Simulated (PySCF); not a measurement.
# Po(2+): excitation energy

Po(2+) [Xe] 4f14 5d10 6s2 6p2 (3P) → Po(2+) [Xe] 4f14 5d10 6s2 6p1 6d1 (high-spin determinant), as a difference of total energies. Computed with PySCF 2.14 in x2c-TZVPPall with one added diffuse shell each of s, p, d, f type (12s8p7d4f, 99 functions), with the spin-free X2C one-electron Hamiltonian (Gaussian nucleus). Correlated levels: valence: [Xe] 4f14 5d10 frozen; valence and next inner shell: [Kr] 4d10 4f14 frozen. The calculations carry no spin-orbit coupling.

```json
{"method": "UHF", "excitation energy (cm⁻¹)": "102960"}
{"method": "LDA", "excitation energy (cm⁻¹)": "97426"}
{"method": "PBE", "excitation energy (cm⁻¹)": "95584"}
{"method": "PBE0", "excitation energy (cm⁻¹)": "98344"}
{"method": "r2SCAN", "excitation energy (cm⁻¹)": "99564"}
{"method": "PW91", "excitation energy (cm⁻¹)": "95944"}
{"method": "BLYP", "excitation energy (cm⁻¹)": "94967"}
{"method": "B97-3", "excitation energy (cm⁻¹)": "98061"}
{"method": "MP2 (valence)", "excitation energy (cm⁻¹)": "101110"}
{"method": "SCS-MP2 (valence)", "excitation energy (cm⁻¹)": "101170"}
{"method": "MP2 (valence and next inner shell)", "excitation energy (cm⁻¹)": "100810"}
{"method": "SCS-MP2 (valence and next inner shell)", "excitation energy (cm⁻¹)": "100580"}
```

Spin-orbit coupling is strong in these open shells (close to jj coupling). The scalar numbers leave it out and a first-order estimate fails, so it can dominate the gap to the real levels.

The promoted electron is Rydberg-like, and one or two diffuse shells describe it only roughly, which tends to raise the upper state.

One determinant can mix LS terms or lose the atom's symmetry, so its energy needn't be that of a pure term.
